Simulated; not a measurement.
These are the eigenvalues of the occupied orbitals of an atom or ion with whole-number occupations (eV). Method: Dirac Kohn-Sham, BLYP, spin-unpolarised, spherical densities, finite nucleus; Fermi nuclear charge, rms radius of each element as measured or else 0.836 A^(1/3) + 0.57 fm; computed with a radial shooting solver on a logarithmic mesh with Libxc functionals.

orbital  eigenvalue
1s1/2     -211559.6
2s1/2     -44215.10
2p1/2     -43290.68
2p3/2     -29968.10
3s1/2     -12357.80
3p1/2     -11866.17
3p3/2     -8623.054
3d3/2     -7814.895
3d5/2     -7287.791
4s1/2     -3985.922
4p1/2     -3735.950
4p3/2     -2798.267
4d3/2     -2401.849
4d5/2     -2256.523
4f5/2     -1738.404
4f7/2     -1695.003
5s1/2     -1462.240
5p1/2     -1346.350
5p3/2     -1063.728
5d3/2     -891.0801
5d5/2     -850.7386
6s1/2     -673.8673
5f5/2     -640.7739
5f7/2     -630.7335
6p1/2     -624.3620

Which element is it, and in what charge state? The configuration may be excited.

Answer. Z = 116, livermorium, charge +24: Lv24+ in [Hg] 5f(5/2: 5, 7/2: 6) 6p(1/2: 1, 3/2: 0). The list shows which subshells hold electrons but not how many an open one holds; the 1s level, -7774.7 hartree, gives Z - s = 124.7 by -(Z - s)^2/2, which with screening and relativity narrows Z to a few neighbours, and the depths of the outer levels then fix element, charge and occupations together.

Timing: the calculation behind this took 0.17 s (wall time) on one thread (processor not recorded).
